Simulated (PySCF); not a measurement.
Ground-state electric properties of a mixed set of molecules.

All values: CAM-B3LYP/def2-SVPD (PySCF) at PBE0-D3(BJ)/def2-SVP geometries, gas phase, one conformer each. Core orbitals are frozen in the response; Δα² is half the sum of the squared differences of the principal polarisabilities. Atoms past krypton carry effective core potentials.

Problem. Rank by mean static polarisability, highest first.
A. `CB(C)C`
B. `C=C/C=C\C=C/C#N`
C. `ClB1C=CC=CC=C1`
D. `CSB(SC)SC`
E. `C=CC1=CC=CC=N1`
F. `C=CC1=C(CC#N)C1`

Solution. D (17.10 Å³), B (16.35 Å³), C (15.09 Å³), E (13.53 Å³), F (13.30 Å³), A (7.89 Å³).

Problem. Rank by HOMO–LUMO gap, highest first.
A. `Cl[Te](Cl)(Cl)Cl`
B. `CSB(SC)SC`
C. `C1(C=C)=C(CC#N)C1`
D. `Bc1ccc(Cl)cc1`
E. `C=C/C=C\C=C/C#N`
F. `BCCC`

Solution. F (9.95 eV), B (8.89 eV), C (7.81 eV), D (7.52 eV), A (6.83 eV), E (6.55 eV).

Problem. Rank by vertical ionisation energy (ΔSCF), highest first.
A. `ClB1C=CC=CC=C1`
B. `Cl[Te](Cl)(Cl)Cl`
C. `CB(C)C`
D. `C=CC1=CC=CC=N1`

Solution. C (10.85 eV), B (10.60 eV), A (8.95 eV), D (8.70 eV).

All values together:

```csv
SMILES,formula,μ (D),HOMO (eV),LUMO (eV),α (Å³),Δα (Å³),electrons,α per electron (Å³),ΔSCF removal energy (eV)
CSB(SC)SC,C3H9BS3,0.00,-8.13,0.76,17.10,7.63,80,0.214,–
Cl[Te](Cl)(Cl)Cl,TeCl4,1.05,-9.84,-3.01,15.85,7.30,120,0.132,10.60
ClB1C=CC=CC=C1,C6H6BCl,3.60,-8.31,-1.27,15.09,10.25,64,0.236,8.95
C=C/C=C\C=C/C#N,C7H7N,4.91,-7.99,-1.43,16.35,19.62,56,0.292,–
[H]B([H])CCC,C3H9B,0.75,-10.18,-0.23,7.97,2.05,32,0.249,–
CB(C)C,C3H9B,0.03,-9.97,0.91,7.89,1.68,32,0.247,10.85
C=Cc1ccccn1,C7H7N,1.90,-8.01,-0.33,13.53,10.16,56,0.242,8.70
C=CC1=C(CC#N)C1,C7H7N,3.36,-8.03,-0.23,13.30,8.16,56,0.238,–
Bc1ccc(Cl)cc1,C6H6BCl,0.01,-8.74,-1.22,15.02,11.71,64,0.235,–
```

Conformers: `CSB(SC)SC`; `[CH2:1]=[CH:2]/[CH:3]=[CH:4]\[CH:5]=[CH:6]/[C:7]#[N:8]` with C1–C2–C3–C4 180°, C3–C4–C5–C6 180°; `[H]B([H])CCC`; `[CH2:1]=[CH:2][c:3]1[cH:4][cH:5][cH:6][cH:7][n:8]1` with C1–C2–C3–C4 180°; `[CH2:1]=[CH:2][C:3]1=[C:4]([CH2:5][C:6]#[N:7])[CH2:8]1` with C1–C2–C3–C4 180°, C3–C4–C5–C6 0°.

A dash marks a removal energy that wasn't run or isn't settled.

Problem. How closely does the mean polarisability follow the number of electrons in this set?

Solution. The correlation coefficient is 0.73; α per electron runs from 0.132 to 0.292 Å³.

Time and hardware: 9 timed runs behind this (TDDFT CAM-B3LYP/def2-SVPD; inputs of 5 to 16 atoms) took 19 s to 2.7 min of wall time each (median 63 s), on one thread of Arm Neoverse V1 (where recorded). Some hosts were shared with other jobs, which can slow a run.
